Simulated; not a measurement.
Two members of one family (Oligo(thiophene), CF3 ends), computed with an electronic-structure code in the gas phase. Binding counts from free atoms in the multiplicity of their measured ground term, without zero-point energy. The structures are stationary points that may keep the symmetry of their start.

First: FC(F)(F)c1ccc(-c2ccc(-c3ccc(-c4ccc(C(F)(F)F)s4)s3)s2)s1 (singlet, charge 0, PBE-D4/def2-SVP geometry).

| atom | x (Å) | y (Å) | z (Å) |
| --- | --- | --- | --- |
| F1 | -7.852 | -0.847 | -4.906 |
| C2 | -7.355 | -0.828 | -3.648 |
| F3 | -8.059 | 0.091 | -2.940 |
| F4 | -7.612 | -2.033 | -3.081 |
| C5 | -5.890 | -0.520 | -3.667 |
| C6 | -5.106 | -0.247 | -4.776 |
| C7 | -3.748 | -0.006 | -4.441 |
| C8 | -3.498 | -0.091 | -3.071 |
| C9 | -2.242 | 0.104 | -2.381 |
| C10 | -1.088 | 0.724 | -2.858 |
| C11 | -0.030 | 0.738 | -1.921 |
| C12 | -0.353 | 0.132 | -0.704 |
| C13 | 0.461 | -0.034 | 0.473 |
| C14 | 0.138 | -0.630 | 1.695 |
| C15 | 1.201 | -0.612 | 2.627 |
| C16 | 2.359 | -0.003 | 2.140 |
| C17 | 3.631 | 0.197 | 2.794 |
| C18 | 4.781 | 0.822 | 2.307 |
| C19 | 5.849 | 0.832 | 3.240 |
| C20 | 5.519 | 0.217 | 4.435 |
| C21 | 6.393 | 0.045 | 5.638 |
| F22 | 5.874 | 0.650 | 6.736 |
| F23 | 7.616 | 0.574 | 5.415 |
| F24 | 6.561 | -1.263 | 5.962 |
| S25 | 3.887 | -0.382 | 4.426 |
| S26 | 2.112 | 0.550 | 0.497 |
| S27 | -1.996 | -0.476 | -0.747 |
| S28 | -4.967 | -0.464 | -2.195 |
| H29 | -5.510 | -0.237 | -5.796 |
| H30 | -2.961 | 0.199 | -5.178 |
| H31 | -1.028 | 1.177 | -3.857 |
| H32 | 0.954 | 1.189 | -2.113 |
| H33 | -0.849 | -1.066 | 1.900 |
| H34 | 1.134 | -1.033 | 3.639 |
| H35 | 4.838 | 1.259 | 1.301 |
| H36 | 6.837 | 1.272 | 3.055 |

```csv
level,HOMO (eV),LUMO (eV),gap (eV),binding per atom (eV)
PBE-D4/def2-SVP,-5.04,-3.16,1.88,5.41
PBE0-D4/def2-SVP,-5.89,-2.67,3.22,5.23
```

Second: FC(F)(F)c1ccc(-c2ccc(-c3ccc(-c4ccc(-c5ccc(-c6ccc(C(F)(F)F)s6)s5)s4)s3)s2)s1 (singlet, charge 0, PBE-D4/def2-SVP geometry).

Cartesian coordinates in Å:
```
F 0.6136 12.1097 -4.0297
C -0.5619 11.8225 -3.4163
F -0.8052 12.7993 -2.5130
F -1.5224 11.8921 -4.3708
C -0.5322 10.4838 -2.7459
C -0.7231 10.2153 -1.4023
C -0.6292 8.8320 -1.1023
C -0.3654 8.0422 -2.2223
C -0.2025 6.6108 -2.3112
C 0.0714 5.8222 -3.4303
C 0.1661 4.4420 -3.1390
C -0.0325 4.1433 -1.7883
C -0.0090 2.8633 -1.1291
C -0.2257 2.5520 0.2153
C -0.1178 1.1728 0.5008
C 0.1851 0.3938 -0.6194
C 0.3794 -1.0290 -0.7204
C 0.7218 -1.7920 -1.8413
C 0.8299 -3.1739 -1.5738
C 0.5745 -3.5044 -0.2396
C 0.6045 -4.8101 0.3696
C 1.1237 -5.9942 -0.1617
C 0.9799 -7.1051 0.6974
C 0.3524 -6.8003 1.9072
C 0.0387 -7.6701 3.0154
C -0.6264 -7.3799 4.2071
C -0.7582 -8.5041 5.0629
C -0.1969 -9.6503 4.5284
C -0.1491 -11.0121 5.1474
F 1.1232 -11.4424 5.3354
F -0.7638 -11.0069 6.3519
F -0.7610 -11.9442 4.3749
S 0.5050 -9.3586 2.9641
S -0.0701 -5.1001 1.9598
S 0.2009 -2.0624 0.6849
S 0.3336 1.4069 -2.0425
S -0.3422 5.6105 -0.8794
S -0.2352 9.0350 -3.6603
H -0.9233 11.0030 -0.6651
H -0.7489 8.4114 -0.0943
H 0.1996 6.2454 -4.4362
H 0.3750 3.6696 -3.8911
H -0.4581 3.3177 0.9693
H -0.2529 0.7420 1.5026
H 0.8841 -1.3446 -2.8315
H 1.0701 -3.9274 -2.3339
H 1.6098 -6.0399 -1.1458
H 1.3294 -8.1187 0.4522
H -1.0088 -6.3781 4.4460
H -1.2499 -8.4902 6.0442
```

Question: What does the change do? Estimate second minus first.

Answer: 
```
           level  Δ HOMO (eV)  Δ LUMO (eV)  Δ gap (eV)  Δ binding per atom (eV)
 PBE-D4/def2-SVP         0.29        -0.06       -0.34                     0.06
PBE0-D4/def2-SVP         0.36        -0.09       -0.45                     0.06
```

Timing: 13 timed runs behind this (inputs of 36 to 50 atoms) took 5.5 to 27 s of wall time each (median 10 s), on one NVIDIA H100 GPU, with 2 threads of AMD EPYC 7R13. Of these: PBE-D4/def2-SVP single point (5 runs), 5.5 to 10 s each; PBE0-D4/def2-SVP single point (5 runs), 6 to 20 s each; PBE-D4/def2-SVP relaxation (2 runs), 24 to 27 s each. Launch command of the longest: `dft run in.yaml --threads 2 --pin off --events-out ev --progress --plain --max-ram 32768MiB --backend cuda --devices 0, --max-vram 18GiB`. The times give a sense of scale, and aren't a controlled comparison. The hosts and some GPUs were shared, and the program was a development build.
